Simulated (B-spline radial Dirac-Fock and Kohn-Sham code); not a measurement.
Np: input and output of one calculation

ΔSCF core binding energies without Breit or QED terms, calculated with a radial atomic solver. Keys: rel is the Hamiltonian (dirac, or spin-free x2c and nr, where L3 and M5 stand for the whole 2p and 3d shells), method is hf or an exchange,correlation pair (spin-unpolarised, also for the hole states), nuc the nuclear model, radius_factor scales its radius, rmax is the box in bohr, h the logarithmic mesh step, order the B-spline order, points the quadrature points per cell, c_factor scales the speed of light, and damp, ndamp, maxit and tol steer the iteration. The run stops when the commutator error falls below 10·tol·max(1, Z/10), or the numerical noise floor, and the energy has settled to about 1e-8 Ha; the virial ratio is −V/T.

Input (task.json):

```json
{"items": [{"Z": 93, "q": 0, "cfg": [[1, 0, 2], [2, 0, 2], [2, 1, 6], [3, 0, 2], [3, 1, 6], [3, 2, 10], [4, 0, 2], [4, 1, 6], [4, 2, 10], [4, 3, 14], [5, 0, 2], [5, 1, 6], [5, 2, 10], [5, 3, 4], [6, 0, 2], [6, 1, 6], [6, 2, 1], [7, 0, 2]], "A": 237, "rrms": 5.7436, "do": "settings", "holes": ["K", "L3", "M5"],
  "settings": [{"rel": "dirac", "method": "hf", "nuc": "fermi", "radius_factor": 1.0, "rmax": 45.0, "h": 0.12, "order": 6, "points": 10, "c_factor": 0.9, "maxit": 60, "damp": 0.5, "ndamp": 3, "tol": 1e-08}]}]}
```

Command: `python xray2_run.py task.json out`

Ground-state iterations:

```
iter   energy (Ha)        error
   1   -29686.28085679  2.23e+00
   2   -29693.57250542  1.38e-01
   3   -29695.84995436  5.28e-02
   4   -29696.15152873  2.13e-02
   5   -29696.19799207  7.80e-03
   6   -29696.20661959  3.17e-03
   7   -29696.20767478  1.21e-03
   8   -29696.20796760  5.94e-04
   9   -29696.20805355  1.28e-04
  10   -29696.20805690  1.90e-05
  11   -29696.20805706  4.75e-06
  12   -29696.20805706  2.89e-07
```

The ground state converged in 12 iterations, with total energy -29696.20806 Ha, virial ratio 1.75348 and highest orbital energy -4.41 eV. ΔSCF binding energies: K (1s) 124955.3 eV, L3 (2p3/2) 17698.3 eV, M5 (3d5/2) 3646.7 eV.
